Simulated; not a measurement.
Results of a calculation; reference values are marked as such.
The americium ion Am2+, configuration [Rn] 5f7.

Level of theory: Dirac Kohn-Sham, exchange-only PBE, spin-unpolarised, spherical densities, finite nucleus; open shells fill j = l - 1/2 first; Fermi nuclear charge, rms radius 5.9048 fm (a radial shooting solver on a logarithmic mesh with Libxc functionals).

Energy parts (eV):
part                   energy
total              -829664.00
kinetic            1032903.55
electron-nucleus  -2155901.94
Hartree             306992.34
exchange            -13657.95

Orbitals (lengths in bohr, moments of r in powers of bohr):
orbital,occ.,eigenvalue (eV),<r^2>,<1/r>
1s1/2,2,-125090.5,0.0002391,129.8
2s1/2,2,-23660.60,0.003502,33.07
2p1/2,2,-22870.20,0.002392,33.07
2p3/2,4,-18375.91,0.003552,23.65
3s1/2,2,-6041.761,0.02267,11.99
3p1/2,2,-5675.031,0.02027,11.91
3p3/2,4,-4630.818,0.02635,9.416
3d3/2,4,-4045.581,0.01969,9.321
3d5/2,6,-3837.526,0.02130,8.834
4s1/2,2,-1575.291,0.1044,5.146
4p1/2,2,-1407.072,0.1036,5.040
4p3/2,4,-1130.423,0.1304,4.183
4d3/2,4,-861.6694,0.1287,4.006
4d5/2,6,-811.3175,0.1370,3.835
4f5/2,6,-457.5326,0.1282,3.581
4f7/2,8,-444.0503,0.1322,3.517
5s1/2,2,-362.2795,0.4399,2.306
5p1/2,2,-295.1408,0.4741,2.196
5p3/2,4,-227.1426,0.5974,1.873
5d3/2,4,-128.4306,0.7452,1.651
5d5/2,6,-118.3188,0.7981,1.585
6s1/2,2,-62.6019,2.167,0.9606
6p1/2,2,-43.1992,2.736,0.8476
6p3/2,4,-32.6398,3.725,0.7089
5f5/2,6,-15.0983,2.207,1.025
7s1/2,0,-14.4299,13.76,0.3560
5f7/2,1,-13.9490,2.402,0.9906
6d3/2,0,-12.8182,9.002,0.4532
6d5/2,0,-12.1961,9.857,0.4303

The highest occupied level is 5f7/2 at -13.949 eV. The configuration is held as typed, so some empty levels lie below it. Summed over all electrons, <r^2> = 56.86 bohr^2, which gives a Langevin (diamagnetic) susceptibility term of -45 x 10^-6 cm^3/mol. For comparison, the ionisation energy in NIST's Atomic Spectra Database is 21.7 eV (semi-empirical). In exact Kohn-Sham theory the highest level is minus the ionisation energy, but local and semilocal functionals leave it too shallow, through self-interaction and a potential that decays too fast; potentials with the right tail come closer.

Beside tabulated values, note that spin-unpolarised runs miss the spin-polarisation part of the exchange energy of open shells.

Run time: the run behind this took 0.19 s (wall time) on one thread (processor not recorded).
